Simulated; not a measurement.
Geometry optimisation, RKS PBE0-D4/STO-3G.

Input file:

```yaml
crystal:
  periodic: [false, false, false]
  atoms:
    - { symbol: Si, position_ang: [-2.1691, 0.9099, 0.0783] }
    - { symbol: Al, position_ang: [-0.0412, 1.0325, 0.9629] }
    - { symbol: C, position_ang: [1.4083, 0.3363, -0.1839] }
    - { symbol: Si, position_ang: [1.3282, -1.5024, -0.3624] }
    - { symbol: Cl, position_ang: [1.3764, 1.0964, -1.7895] }
    - { symbol: H, position_ang: [-2.6797, 2.3358, -0.2259] }
    - { symbol: H, position_ang: [-2.1677, 0.1689, -1.1709] }
    - { symbol: H, position_ang: [-3.0847, 0.3383, 1.0294] }
    - { symbol: H, position_ang: [0.0541, 0.6485, 2.5479] }
    - { symbol: H, position_ang: [2.4173, 0.563, 0.333] }
    - { symbol: H, position_ang: [2.3351, -2.0308, -1.1759] }
    - { symbol: H, position_ang: [-0.0182, -1.807, -0.9776] }
    - { symbol: H, position_ang: [1.2615, -2.124, 0.9494] }
basis:
  gaussian: { orbitals: STO-3G }
hamiltonian:
  xc: pbe0
  dispersion: d4
relax:
  f_tol: 0.02
  max_steps: 40
```

Command:

```bash
$ dft run input.yaml --threads 1 --pin off --max-ram 2048MiB --backend cpu --events-out ev --progress --plain --runs-dir out
```

Task: Where does it end, and by what steps?

Result: The forces met the threshold. Limits of this set-up: minimal basis. After 22 steps the energy has fallen by 1.157 eV; H9 moved furthest, 1.69 Å. Joined: Al2–Cl5.

| step | energy less start (eV) | largest force component (eV/Å) | accepted |
| --- | --- | --- | --- |
| 0 | 0.0000 | 3.850 | yes |
| 1 | -0.8324 | 1.423 | yes |
| 2 | -0.9152 | 0.371 | yes |
| 3 | -0.9502 | 0.290 | yes |
| 4 | -0.9399 | 0.341 | no |
| 5 | -0.9662 | 0.147 | yes |
| 6 | -0.9617 | 0.223 | no |
| 7 | -0.9717 | 0.030 | yes |
| 8 | -0.9733 | 0.042 | yes |
| 9 | -0.9735 | 0.026 | yes |
| 10 | -0.9750 | 0.044 | yes |
| 11 | -0.9783 | 0.109 | yes |
| 12 | -0.9795 | 0.379 | yes |
| 13 | -0.9878 | 0.277 | yes |
| 14 | -1.0148 | 0.286 | yes |
| 15 | -1.0585 | 0.410 | yes |
| 16 | -1.1129 | 0.590 | yes |
| 17 | -1.1130 | 0.605 | yes |
| 18 | -1.0701 | 1.074 | no |
| 19 | -1.1545 | 0.106 | yes |
| 20 | -1.1557 | 0.046 | yes |
| 21 | -1.1558 | 0.125 | yes |
| 22 | -1.1566 | 0.016 | yes |

```xyz
13
Properties=species:S:1:pos:R:3
Si -2.174 0.814 0.115
Al -0.052 1.157 0.884
C 1.366 -0.009 0.323
Si 1.244 -1.650 -0.573
Cl 1.458 1.429 -0.975
H -2.796 2.021 -0.382
H -2.260 -0.153 -0.956
H -3.047 0.324 1.159
H 0.335 2.183 1.903
H 2.325 0.095 0.856
H 2.407 -1.890 -1.394
H 0.055 -1.681 -1.388
H 1.159 -2.673 0.444
```

Whether the end is a true minimum wasn't checked by a vibrational analysis.

Time of the run: 2.6 min on 1 thread of Arm Neoverse N1, on a shared host, peak memory 0.17 GiB.
